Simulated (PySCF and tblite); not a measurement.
Electronic barriers of bond rotations, on GFN2-xTB stationary points: by GFN2-xTB itself (tblite) and by PBE0/pcSseg-1 + D3(BJ) single points (PySCF). Paths on which the two differ by 5 kcal/mol or more were left out, since the structures then suit only one of them.

```csv
molecule,motion,GFN2-xTB (kcal/mol),DFT (kcal/mol)
[CH3:1][CH2:2][N:3]([CH3:4])[CH:5]=[Se:6],"rotation about the C2–N3 bond (torsion C1–C2–N3–C4 from -90° to 90°, rising)",2.3,3.1
[CH3:1][c:2]1[cH:3][cH:4][cH:5][c:6]([OH:7])[c:8]1[CH3:9],"rotation about the C6–O7 bond (torsion C5–C6–O7–H from -180° to 0°, rising)",4.0,?
[CH2:1]=[CH:2][c:3]1[cH:4][n:5][o:6][c:7]1[Cl:8],"rotation about the C3–C2 bond (torsion C4–C3–C2–C1 from 0° to 180°, rising)",4.2,4.3
[OH:1][c:2]1[cH:3][c:4]([OH:5])[cH:6][c:7]([Cl:8])[cH:9]1,"rotation about the C2–O1 bond (torsion C3–C2–O1–H from 0° to 180°, rising)",6.1,4.3
[O:1]=[C:2]([OH:3])[CH:4]=[C:5]([Br:6])[Br:7],"rotation about the C2–O3 bond (torsion O1–C2–O3–H from 0° to 180°, rising)",13.2,13.1
[O:1]=[CH:2][c:3]1[cH:4][cH:5][cH:6][cH:7][c:8]1[OH:9],"rotation about the C8–O9 bond (torsion C3–C8–O9–H from 0° to 180°, rising)",14.0,16.1
```

Task: Fit a straight line to the complete rows and predict the DFT barrier of Cc1cccc(O)c1C.

Result: DFT = -0.52 + 1.093·GFN2 (5 points, rms 1.2 kcal/mol, correlation 0.975). At 4.0 this gives 3.9 kcal/mol; the calculation itself gave 2.7 kcal/mol, so the fit is off by 1.2.

For scale, the study of Cc1cccc(O)c1C took 3.6 min on 1 thread of Arm Neoverse N1, on a host shared with other jobs (rough), peak memory 0.97 GiB, launched as `OMP_NUM_THREADS=1 python ens_run.py task.json out`.
